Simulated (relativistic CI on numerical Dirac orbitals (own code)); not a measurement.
**Calculated levels, Ds36+**

Method of calculation: Dirac-Coulomb-Breit CI, KLI orbitals optimised for each configuration, QED by a radiative potential, unscaled Slater integrals (own radial code, finite nucleus).

Configurations in the expansion (outside the closed core [Kr] 4d10 4f14): 5s2.5p6.5d6, 5s2.5p6.5d5.5f, 5s2.5p5.5d7, 5s2.5p6.5d5.5g, 5s2.5p6.5d5.6s, 5s2.5p5.5d6.5f, 5s.5p6.5d7, 5s2.5p6.5d4.5f.6s, 5s2.5p6.5d5.6p, 5s2.5p5.5d6.5g, 5s.5p6.5d6.5f, 5s2.5p6.5d4.6s.6p, 5s2.5p6.5d5.7s, 5s.5p6.5d6.6s, 5p6.5d7.6p, 5s2.5p6.5d4.6s2, 5s2.5p6.5d3.5f.6s2, 5s2.5p6.5d3.5g.6s2, 5s2.5p5.5d4.5f.6s2, 5p6.5d8, 5p5.5d9, 5p5.5d8.5f. Double excitations out of closed p, d and f shells are left out; levels of such configurations are missing from the list, as are those of other unlisted configurations, and high levels can miss mixing partners. These lack a partner that the ground configuration has and come out too high: 5s2.5p5.5d6.5g.

The lowest level is 5s2.5p6.5d6 3F_4, with 41 % of that term; Hund's rules for 5s2.5p6.5d6 give 5D with J = 4, of which the calculation keeps J, while another term leads.

```tsv
No.	Configuration	Term	J	E (cm⁻¹)	%	Next component (%)	jj configuration (%)
1	5s2.5p6.5d6	3F	4	0	41	26 5D	5d5/2^2 (98)
2	5s2.5p6.5d6	3P	2	21218	36	22 3D	5d5/2^2 (98)
3	5s2.5p6.5d6	3P	0	77309	58	30 1S	5d5/2^2 (96)
4	5s2.5p6.5d6	5D	3	256483	57	26 3F	5d3/2^3 5d5/2^3 (98)
5	5s2.5p6.5d6	5D	4	258781	46	22 3H	5d3/2^3 5d5/2^3 (98)
6	5s2.5p6.5d6	5D	1	271143	42	30 3P	5d3/2^3 5d5/2^3 (98)
7	5s2.5p6.5d6	3G	5	280922	61	38 3H	5d3/2^3 5d5/2^3 (99)
8	5s2.5p6.5d6	3H	6	282096	63	36 1I	5d3/2^3 5d5/2^3 (99)
9	5s2.5p6.5d6	3F	2	300812	47	24 3P	5d3/2^3 5d5/2^3 (98)
10	5s2.5p6.5d6	3D	3	304878	32	25 3G	5d3/2^3 5d5/2^3 (99)
11	5s2.5p6.5d6	3P	0	325338	58	35 1S	5d3/2^3 5d5/2^3 (95)
12	5s2.5p6.5d6	3P	1	341113	71	22 3D	5d3/2^3 5d5/2^3 (98)
13	5s2.5p6.5d6	1G	4	344173	47	24 3F	5d3/2^3 5d5/2^3 (98)
14	5s2.5p6.5d6	3D	2	346107	27	25 1D	5d3/2^3 5d5/2^3 (96)
15	5s2.5p6.5d6	3F	3	346728	58	35 1F	5d3/2^3 5d5/2^3 (99)
16	5s2.5p6.5d6	5D	2	530774	65	23 3P	5d3/2^2 5d5/2^4 (98)
17	5s2.5p6.5d6	5D	0	539244	65	33 1S	5d3/2^2 5d5/2^4 (98)
18	5s2.5p6.5d6	3H	4	547406	41	35 3F	5d3/2^2 5d5/2^4 (99)
19	5s2.5p6.5d6	5D	3	553190	34	19 3D	5d3/2^2 5d5/2^4 (97)
20	5s2.5p6.5d6	3H	5	558936	61	38 3G	5d3/2^2 5d5/2^4 (99)
21	5s2.5p6.5d6	1I	6	569029	63	36 3H	5d3/2^2 5d5/2^4 (99)
22	5s2.5p6.5d6	3F	3	576659	43	35 3G	5d3/2^2 5d5/2^4 (99)
23	5s2.5p6.5d6	3D	1	579312	51	38 3P	5d3/2^2 5d5/2^4 (98)
24	5s2.5p6.5d6	1G	4	587998	49	37 3G	5d3/2^2 5d5/2^4 (98)
25	5s2.5p6.5d6	3F	2	591350	35	30 3P	5d3/2^2 5d5/2^4 (98)
26	5s2.5p6.5d6	3F	2	626047	62	23 3P	5d3/2^2 5d5/2^4 (99)
27	5s2.5p6.5d6	3F	4	635002	62	33 1G	5d3/2^2 5d5/2^4 (99)
28	5s2.5p6.5d6	1D	2	679699	73	10 3P	5d3/2^2 5d5/2^4 (98)
29	5s2.5p6.5d6	1S	0	730436	78	20 3P	5d3/2^2 5d5/2^4 (97)
30	5s2.5p6.5d6	3P	1	827008	59	41 5D	5d3/2 5d5/2^5 (99)
31	5s2.5p6.5d6	1G	4	860494	35	24 3F	5d3/2 5d5/2^5 (99)
32	5s2.5p6.5d6	3P	2	874348	28	26 1D	5d3/2 5d5/2^5 (98)
33	5s2.5p6.5d6	3F	3	878946	37	23 1F	5d3/2 5d5/2^5 (98)
34	5s2.5p6.5d6	3P	0	1142156	61	23 1S	5d5/2^6 (98)
35	5p5.5d7(4F)	5G°	6	1553989	60	34 3H°	5p3/2^3 5d5/2^3 (95)
36	5p5.5d7(2G)	3G°	5	1570143	42	33 5F°	5p3/2^3 5d5/2^3 (91)
37	5p5.5d7(2P)	3D°	3	1572948	42	15 3F°	5p3/2^3 5d5/2^3 (82)
38	5p5.5d7(2D)	3P°	0	1575803	58	34 1S°	5p3/2^3 5d5/2^3 (97)
39	5d5(2D).5f	3G°	4	1577097	15	14 3H°	5d5/2 5f5/2 (78)
40	5d5(2D).5f	3F°	3	1589324	14	13 3G°	5d5/2 5f5/2 (74)
41	5p5.5d7(2P)	3P°	2	1594982	21	17 3D°	5p3/2^3 5d5/2^3 (59)
42	5d5(4P).5f	5D°	1	1606538	19	19 3D°	5d5/2 5f5/2 (76)
43	5d5(2F).5f	3F°	2	1607291	24	14 3D°	5d5/2 5f5/2 (68)
44	5p5.5d7(2D)	3F°	4	1615838	39	19 5D°	5p3/2^3 5d5/2^3 (72)
45	5d5(2D).5f	3H°	5	1618104	18	17 3G°	5d5/2 5f5/2 (91)
```

Energies count from the lowest computed level; ° marks odd parity. Percentages are summed over parent terms; the parents shown are those of the largest component, closed shells are left out there. Filled j subshells are mostly left out of the jj labels.

The mean weight of the leading LS term, summed over parents, in these 45 levels is 47 %, and that of the leading jj configuration (from the same eigenvectors) 94 %, so jj coupling describes them better and the LS labels are nominal.

At this charge energies of transitions that change n are usually good to better than 1 %, and those within a shell (Δn = 0) to a few per cent. Terms inside the open d or f shell come out 10 to 20 % too wide with unscaled integrals.

LS names give the leading component of a level, which can be under half, so a name can repeat, a term be missing and a line seem to break the LS rules.

Timing: the run behind this needed 16 s on one thread of Arm Neoverse V2. The host was shared, so the time is rough.
